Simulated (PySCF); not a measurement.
PySCF input (PW6B95/def2-TZVPD):

```python
from pyscf import gto, scf, dft

mol = gto.M(
    atom='''
    Tl   -0.00000000   -0.00000000   -0.45035874
    Cl    0.00000000    0.00000000    2.14582694
    ''',
    basis='def2-tzvpd',
    ecp='def2-tzvp',
    charge=0,
    spin=2,
    symmetry='C2v',
    verbose=4,
)

mf = dft.UKS(mol, xc='pw6b95').density_fit(auxbasis='def2-universal-jkfit')
mf.grids.level = 3
mf.conv_tol = 1e-9
mf.max_cycle = 100
mf.max_memory = 1500
mf.kernel()
if not mf.converged:
    mf = mf.newton()
    mf.kernel(mf.make_rdm1())
mf.analyze()
```

From its output:

```
macro= 91  E= -633.093891657423  delta_E= 0.000102066  |g|= 0.0402501  2 KF 10 JK
macro= 92  E= -633.093993886846  delta_E= -0.000102229  |g|= 0.10577  2 KF 6 JK
macro= 93  E= -633.093872642739  delta_E= 0.000121244  |g|= 0.0415163  2 KF 11 JK
macro= 94  E= -633.093991516332  delta_E= -0.000118874  |g|= 0.113951  2 KF 5 JK
macro= 95  E= -633.093974759931  delta_E= 1.67564e-05  |g|= 0.0398294  2 KF 9 JK
macro= 96  E= -633.09399805151  delta_E= -2.32916e-05  |g|= 0.045582  2 KF 6 JK
macro= 97  E= -633.093981887179  delta_E= 1.61643e-05  |g|= 0.0291414  1 KF 7 JK
macro= 98  E= -633.094000504765  delta_E= -1.86176e-05  |g|= 0.0388199  2 KF 6 JK
macro= 99  E= -633.093937848654  delta_E= 6.26561e-05  |g|= 0.0823874  1 KF 6 JK
Canonicalize SCF orbitals
macro X = 100  E=-633.093937848654  |g|= 0.0823874  total 195 KF 801 JK

WARN: HOMO -0.13636227186614028 > LUMO -0.233952825359823 was found in the canonicalized orbitals.

SCF not converged.
SCF energy = -633.093937848654 after 100 cycles  <S^2> = 2.0072437  2S+1 = 3.0048253
**** SCF Summaries ****
Total Energy =                        -633.093937848654264
Nuclear Repulsion Energy =              72.766853986514562
One-electron Energy =                -1081.931714714775580
Two-electron Energy =                  376.070922879606712
Two-electron Coulomb Energy =          419.693976042928227
```

The run did not converge; its last values are not results.
